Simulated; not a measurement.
Reaction (substitution at a C–C bond): `OC(F)([SiH3])CF` + H₂Se → `OC(F)([SiH3])[SeH]` + `CF`

Gas-phase electronic energies from the program, PBE0-D4/def2-TZVP geometries. CCSD(T)/CBS is the MP2 limit (def2-TZVPP, def2-QZVPP) plus CCSD(T) − MP2 in def2-TZVPP, frozen cores. This one scheme is used for every species. DFT in def2-TZVPP. For Se outer-core shells are correlated without core-valence functions, which leaves a few kJ/mol of doubt a bond. Scalar relativity is left out up to krypton. Each species was taken in one conformer, which may not be the lowest.

`OC(F)([SiH3])CF`:

Z-matrix (Å, degrees):
```
C
F 1 1.404
Si 1 1.922 2 106.8
O 1 1.374 2 109.2 3 116.8
C 1 1.513 2 106.8 3 -122.5
H 3 1.485 1 108.3 2 -61.3
H 3 1.484 1 109.1 2 179.4
H 3 1.480 1 107.7 2 58.6
H 4 0.967 1 108.1 2 75.5
F 5 1.385 1 109.2 2 -73.1
H 5 1.094 1 110.3 2 168.7
H 5 1.091 1 110.7 2 46.3
```

H₂Se:

Z-matrix (Å, degrees):
```
Se
H 1 1.467
H 1 1.467 2 91.2
```

`OC(F)([SiH3])[SeH]`:

```xyz
10

O     1.602   -0.879   -0.218
C     0.246   -0.661   -0.138
F    -0.333   -1.632    0.664
Si   -0.256    1.060    0.532
Se   -0.378   -0.891   -1.994
H     2.008   -0.659    0.629
H    -1.734    1.166    0.549
H     0.350    2.100   -0.331
H     0.286    1.177    1.916
H    -1.790   -0.779   -1.610
```

`CF`:

Z-matrix (Å, degrees):
```
C
F 1 1.376
H 1 1.092 2 109.1
H 1 1.092 2 109.1 3 -120.0
H 1 1.092 2 109.1 3 120.0
```

| level | ΔE (kJ/mol) |
| --- | --- |
| PBE-D4 | 24.8 |
| CCSD/CBS(def2) | 34.8 |

Question: What does CCSD(T)/CBS give? (Estimate.)

Answer: the program gave: +31.7 kJ/mol. The listed levels differ from it by -6.9, 3.1 kJ/mol.

Largest T1 diagnostic among the species: 0.012.

From PBE to PBE0 (25 % exact exchange), in def2-TZVPP and without D4, ΔE moves by +6.7 kJ/mol. The D4 term adds −3.6 kJ/mol with B3LYP and −1.7 kJ/mol with PBE0; it sums over pairs of atoms, weighted by their polarisabilities, and B3LYP, whose exchange is more repulsive, gets the larger term. In def2-TZVPP, CCSD(T) changes the Hartree–Fock value by −12.4 kJ/mol (the triples alone add −3.2 kJ/mol) and MP2 changes it by −18.6 kJ/mol.

B3LYP here is the variant with VWN-RPA as its local correlation; programs differ in this.

CCSD(T)/CBS has its own doubt, a few kJ/mol and more with outer-core shells, so smaller differences from it don't rank the levels.

Wall-clock times of runs on species here (3 to 12 atoms): PBE-D4/def2-TZVPP single point (4 runs), 0.7 to 3.2 s each on 2 to 4 threads; PBE0-D4/def2-TZVPP single point (4 runs), 0.55 to 3.8 s each on 2 to 4 threads; PBE0-D4/def2-TZVP vibrational analysis (3 runs), 4.5 s to 2.7 min each on 2 to 4 threads; PBE0-D4/def2-TZVP relaxation (4 runs), 3.7 to 42 s each on 2 to 4 threads; MP2/def2-QZVPP single point (2 runs), 26 to 29 s each on 4 threads; CCSD(T)/def2-TZVPP single point (4 runs), 1.4 s to 6.1 min each on 2 to 4 threads. They ran on various AMD EPYC and Arm Neoverse processors (where recorded). Some hosts were shared, and the program was a development build.
